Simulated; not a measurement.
Reaction (ligand exchange at the Si–N bond): `CO[SiH](F)N=C=O` + CH₃OH → `CO[SiH](F)OC` + `N=C=O`

Computed with an electronic-structure code on PBE0-D4/def2-TZVP structures; ΔE is electronic, products minus reactants. CBS: MP2 limit from def2 TZ/QZ plus the TZ coupled-cluster correction, frozen cores. This one scheme is used for every species. DFT in def2-TZVPP. B3LYP here is the variant with VWN-RPA as its local correlation; programs differ in this. Each species was taken in one conformer, which may not be the lowest.

```tsv
level	ΔE (kJ/mol)
revPBE-D4	-9.8
B3LYP-D4	-11.0
r2SCAN	-12.5
B3LYP	-10.1
LC-ωPBE	-8.8
MP2/def2-SVP	-5.0
SCS-MP2/def2-TZVPP	-8.8
CCSD/def2-TZVPP	-9.8
```

Q: What does CCSD(T)/CBS give? (An estimate is asked.)

A: Computed: -10.0 kJ/mol. The listed levels differ from it by 0.2, -1.0, -2.5, -0.1, 1.2, 5.0, 1.2, 0.2 kJ/mol.

Largest T1 diagnostic among the species: 0.018.

Leaving LDA and LC-ωPBE aside and taking each functional with its dispersion term where it has one, the values, not all of them listed here, spread over 6.1 kJ/mol, from BLYP-D4 to PBE-QIDH. LDA lies −4.0 kJ/mol from PBE without D4. At CCSD(T), def2-SVP lies +3.2 kJ/mol from the extrapolated value and def2-TZVPP −0.7 kJ/mol. From BLYP to BHLYP (50 % exact exchange), in def2-TZVPP and without D4, ΔE moves by +3.3 kJ/mol.

CCSD(T)/CBS has its own doubt, a few kJ/mol and more with outer-core shells, so smaller differences from it don't rank the levels.

Wall-clock times of runs on species here (4 to 13 atoms): PBE0-D4/def2-TZVPP single point (4 runs), 1.1 to 27 s each on 2 threads, plus one NVIDIA H100 GPU for 2 of the runs; PBE0-D4/def2-TZVP relaxation (4 runs), 6 to 76 s each on 2 threads, plus one NVIDIA H100 GPU for 2 of the runs. The processor was AMD EPYC 7R13 (where recorded). Some hosts and some GPUs were shared, and the program was a development build.
